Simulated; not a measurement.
`C=C([SiH3])CC`. Charge 0, multiplicity 1.

```xyz
15

C     0.125   -0.625    1.852
C     0.247   -0.068    0.648
Si    1.811   -0.376   -0.333
C    -0.833    0.807    0.073
C    -1.430    0.258   -1.217
H    -0.763   -0.467    2.463
H     0.899   -1.254    2.281
H     2.406    0.918   -0.770
H     2.784   -1.108    0.518
H     1.552   -1.177   -1.560
H    -1.623    0.940    0.820
H    -0.419    1.803   -0.124
H    -1.862   -0.732   -1.056
H    -2.218    0.916   -1.591
H    -0.676    0.166   -2.003
```

Q: What are the harmonic wavenumbers in cm⁻¹ at PBE0-D4/def2-TZVP (finite differences of forces, unscaled)? (Estimate.)

A: The calculation gave: 49, 127, 194, 216, 281, 365, 433, 609, 647, 689, 751, 801, 899, 925, 936, 954, 974, 1036, 1074, 1097, 1237, 1294, 1341, 1404, 1446, 1475, 1489, 1497, 1682, 2209, 2214, 2230, 3027, 3049, 3068, 3121, 3123, 3129, 3212.

Q: Is this a minimum?

A: Yes, all 39 modes are real.

Q: Give the ideal-gas thermochemistry at 298.15 K and 1 bar (rigid rotor, harmonic oscillator; point group C1, symmetry number 1).

A: Zero-point energy 324.8 kJ/mol; H(298) − E = 347.0 kJ/mol; entropy 352.3 J/(mol·K), of which translation 164.4, rotation 112.2, vibration 75.7; G(298) − E = 241.9 kJ/mol. Modes under 100 cm⁻¹ are hindered rotations or soft bends, so the harmonic entropy is rough.

Q: And at 400, 500, 600, 800 and 1000 K?

A: 
```csv
T (K),H − E (kJ/mol),S (J/mol/K),G − E (kJ/mol)
400,360.7,391.8,204.0
500,377.2,428.5,163.0
600,396.2,463.1,118.4
800,440.3,526.2,19.3
1000,490.5,582.1,-91.6
```

Wall-clock times of runs on this molecule (15 atoms): PBE0-D4/def2-TZVP relaxation, 39 s; PBE0-D4/def2-TZVP vibrational analysis, 2.9 min. They ran on 4 threads of Intel Xeon Platinum 8488C. The hosts were shared, so the times are rough. The program was a development build.
